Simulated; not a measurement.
**Which is lower?**

The two ends of one reaction step of C$_{2}$H$_{4}$ClI, closed shell (PBE0-D4/def2-TZVP).

A:

| atom | x (Å) | y (Å) | z (Å) |
| --- | --- | --- | --- |
| I1 | -1.9170 | -1.2236 | 0.7903 |
| C2 | -0.6058 | 0.1307 | -0.2563 |
| H3 | -0.8087 | -0.0682 | -1.3047 |
| Cl4 | -1.0654 | 1.8121 | 0.0411 |
| C5 | 0.8294 | -0.1179 | 0.1169 |
| H6 | 1.4738 | 0.5539 | -0.4562 |
| H7 | 1.1008 | -1.1501 | -0.1105 |
| H8 | 0.9930 | 0.0630 | 1.1794 |

B:

```tsv
atom	x (Å)	y (Å)	z (Å)
I1	-1.4097	-1.4274	2.5427
C2	-0.1650	0.4788	-0.9345
H3	-0.6539	-0.0787	-1.7237
Cl4	-1.0190	1.8974	-0.4835
C5	0.9695	0.0994	-0.3696
H6	1.4436	0.6769	0.4143
H7	1.4539	-0.8094	-0.7054
H8	-0.6194	-0.8371	1.2597
```

Program: an electronic-structure code. Basis: def2-TZVPP. Cores are frozen in the correlated methods. Filled d shells of the heavier atoms are correlated. Core potentials replace the inner electrons of the atoms past krypton. The def2 sets are not built for correlating such inner shells, so the correlated values are less sure here. B3LYP uses VWN-RPA correlation.

Task: Which structure is lower at CCSD(T), and by how much? (Judge from chemistry; the value comes from the calculation.)

Result: By the calculation: A, by 0.851 eV (electronic energy, against the other). By their contacts, A is C₂H₄ClI (CC(Cl)I) and B is a complex of C₂H₃Cl (C=CCl) + HI.

All methods give the same order:

```json
{"method": "SPW92", "E(B) − E(A) (eV)": "1.070"}
{"method": "PBE-D4", "E(B) − E(A) (eV)": "0.881"}
{"method": "BLYP-D4", "E(B) − E(A) (eV)": "0.709"}
{"method": "r2SCAN-D4", "E(B) − E(A) (eV)": "0.893"}
{"method": "B97M-V", "E(B) − E(A) (eV)": "0.824"}
{"method": "PBE0-D4", "E(B) − E(A) (eV)": "0.958"}
{"method": "B3LYP-D4", "E(B) − E(A) (eV)": "0.783"}
{"method": "r2SCAN0-D4", "E(B) − E(A) (eV)": "0.951"}
{"method": "BHLYP-D4", "E(B) − E(A) (eV)": "0.868"}
{"method": "CAM-B3LYP-D4", "E(B) − E(A) (eV)": "0.813"}
{"method": "wB97X-V", "E(B) − E(A) (eV)": "0.945"}
{"method": "wB97M-V", "E(B) − E(A) (eV)": "0.874"}
{"method": "B2PLYP", "E(B) − E(A) (eV)": "0.809"}
{"method": "PBE-QIDH", "E(B) − E(A) (eV)": "1.024"}
{"method": "RPA on PBE", "E(B) − E(A) (eV)": "0.851"}
{"method": "HF", "E(B) − E(A) (eV)": "0.661"}
{"method": "MP2", "E(B) − E(A) (eV)": "0.993"}
{"method": "CCSD", "E(B) − E(A) (eV)": "0.834"}
{"method": "CCSD(T)", "E(B) − E(A) (eV)": "0.851"}
```

T1 diagnostic: at most 0.009.

For scale, one of the runs: CCSD(T)/def2-TZVPP, 210 basis functions, launched by `dft run in.yaml --threads 4 --pin off --events-out ev --progress --plain --max-ram 9574MiB`. Hardware: 4 CPU threads of a Oxide Virtual Turin-like, shared host. Wall time 83 s; peak host memory 3.3 GiB.
